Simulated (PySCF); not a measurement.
Compound: dichloromethylborane, CH₃BCl₂.
SMILES: `CB(Cl)Cl`

Computed with EOM-IP-CCSD/aug-cc-pVDZ in PySCF, restricted Hartree–Fock reference, frozen core, non-relativistic, gas phase, PBE0-D3(BJ)/def2-SVP geometry.

Hartree–Fock orbital energies give these Koopmans values (eV): HOMO 12.30, HOMO-1 12.51, HOMO-2 12.72, HOMO-3 13.75, HOMO-4 14.54, HOMO-5 15.48, HOMO-6 15.73, HOMO-7 16.53.

What vertical ionisation energies does EOM-IP-CCSD give?

```csv
leading hole (HF orbital),Koopmans (eV),EOM-IP-CCSD (eV),change (eV),one-hole share
HOMO,12.30,11.46,-0.84,0.96
HOMO-1,12.51,11.59,-0.92,0.96
HOMO-2,12.72,11.94,-0.78,0.95
HOMO-3,13.75,12.97,-0.78,0.95
HOMO-4,14.54,13.67,-0.87,0.96
HOMO-5,15.48,14.26,-1.22,0.95
HOMO-6,15.73,14.87,-0.86,0.95
HOMO-7,16.53,15.48,-1.05,0.95
```

Does the order of the lines follow the orbital energies?

Yes, no two lines change places. The corrections run from -1.22 to -0.78 eV, with a mean of -0.92 eV over the 8 lines; no line lies above its Koopmans value. Koopmans values leave out both the relaxation of the orbitals and the change in correlation energy.

At what kinetic energies would He I light (21.22 eV) eject these electrons?

9.76 eV (HOMO), 9.63 eV (HOMO-1), 9.28 eV (HOMO-2), 8.25 eV (HOMO-3), 7.55 eV (HOMO-4), 6.96 eV (HOMO-5), 6.35 eV (HOMO-6), 5.74 eV (HOMO-7).

What total energy has the lowest final state, and which wavelength reaches it?

E(CCSD) + ionisation energy = -983.98467 + 0.42098 = -983.56369 Eh, at the geometry of the initial state. The threshold wavelength is 1239.84 eV nm/11.46 eV = 108.2 nm.

Lines less than 0.15 eV apart could change places at a higher level. One root was sought for each valence orbital with −ε under 21 eV, eight at most, so deeper holes and satellites are missing; no vibrational structure.

Run time: the PySCF run behind this (7 atoms in its input) took 67 s of wall time on one thread (processor not recorded).
